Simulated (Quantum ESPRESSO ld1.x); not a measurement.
Q: The mean radii <r> (bohr) of the occupied orbitals of an atom or ion are listed with their occupations. All-electron calculation, Dirac Kohn-Sham, PBEsol, spin-unpolarised, spherical densities, point nucleus. Program: ld1.x of Quantum ESPRESSO 7.5.

| orbital | occ. | <r> |
|---|---|---|
| 1s1/2 | 2 | 0.01197 |
| 2s1/2 | 2 | 0.04937 |
| 2p1/2 | 2 | 0.03949 |
| 2p3/2 | 4 | 0.05089 |
| 3s1/2 | 2 | 0.1291 |
| 3p1/2 | 2 | 0.1207 |
| 3p3/2 | 4 | 0.1410 |
| 3d3/2 | 4 | 0.1209 |
| 3d5/2 | 6 | 0.1267 |
| 4s1/2 | 2 | 0.2772 |
| 4p1/2 | 2 | 0.2741 |
| 4p3/2 | 4 | 0.3119 |
| 4d3/2 | 4 | 0.3044 |
| 4d5/2 | 6 | 0.3150 |
| 4f5/2 | 6 | 0.2951 |
| 4f7/2 | 8 | 0.3000 |
| 5s1/2 | 2 | 0.5367 |
| 5p1/2 | 2 | 0.5465 |
| 5p3/2 | 4 | 0.6047 |
| 5d3/2 | 0.4 | 0.6263 |
| 5d5/2 | 0.6 | 0.6416 |

Name the element and its charge. Open shells, if any, are shared by 2j + 1.

A: Z = 100, fermium, charge +31: Fm31+ in [Xe] 4f14 5d1. The 1s radius gives Z: for a bare nucleus <r> = (2 gamma + 1)/(2Z) with gamma = sqrt(1 - (Z/c)^2), 0.01184 bohr for Z = 100, and screening makes it slightly larger (0.01197 here). The occupations add up to 69, and the charge is Z minus that.

Cost: the calculation behind this took 0.94 s (wall time) on one thread (processor not recorded).
